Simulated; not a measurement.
Reactions of CH$_{7}$OSbSi (`O[SiH2][CH2][SbH2]`).

Program: an electronic-structure code. Geometries: PBE0-D4/def2-TZVP. ΔE: electronic, gas phase. CCSD(T)/CBS adds triple-zeta CCSD(T) − MP2 to the extrapolated MP2 energy (def2 sets, frozen cores). This one scheme is used for every species. Open shells (•) are unrestricted, without spin–orbit coupling. Elements past krypton have def2 core potentials. For Sb outer-core shells are correlated without core-valence functions, which leaves a few kJ/mol of doubt a bond. One conformer a species, not always the lowest.

(1) Order these by ΔE at CCSD(T)/CBS, lowest first. (Estimate.)
A. `O[SiH2][CH2][SbH2]` → `[SiH3]C[O][SbH2]`
B. `O[SiH2][CH2][SbH2]` → `C[O][SbH][SiH3]`
C. `O[SiH2][CH2][SbH2]` + `OC(O)Cl` → `OC(Cl)[O][SbH2]` + `C[SiH2]O`
D. `O[SiH2][CH2][SbH2]` → `[CH2][SiH2]O`• + `[SbH2]`•
E. `O[SiH2][CH2][SbH2]` → `C[SiH](O)[SbH2]`
F. `O[SiH2][CH2][SbH2]` + H₂ → `O[SiH3]` + `[CH3][SbH2]`
G. `O[SiH2][CH2][SbH2]` + H₂ → `[SiH3][CH2][SbH2]` + H₂O
H. `O[SiH2][CH2][SbH2]` + CH₃OH → `CO[CH2][SbH2]` + `O[SiH3]`

Largest T1 diagnostic: 0.014, for `[SiH3]C[O][SbH2]`.

Answers

(1) E (-44.6 kJ/mol), C (-19.0 kJ/mol), F (-2.7 kJ/mol), G (+72.3 kJ/mol), H (+105.7 kJ/mol), B (+151.0 kJ/mol), A (+201.5 kJ/mol), D (+264.7 kJ/mol).

Wall-clock times of runs on species here (2 to 11 atoms): PBE0-D4/def2-TZVP relaxation (16 runs), 0.15 s to 2.2 min each; PBE0-D4/def2-TZVP vibrational analysis (14 runs), 0.15 s to 3.2 min each. They ran on 2 to 4 threads of Arm Neoverse V1 or Arm Neoverse V2 (where recorded). Some hosts were shared, so the times are rough. The program was a development build.
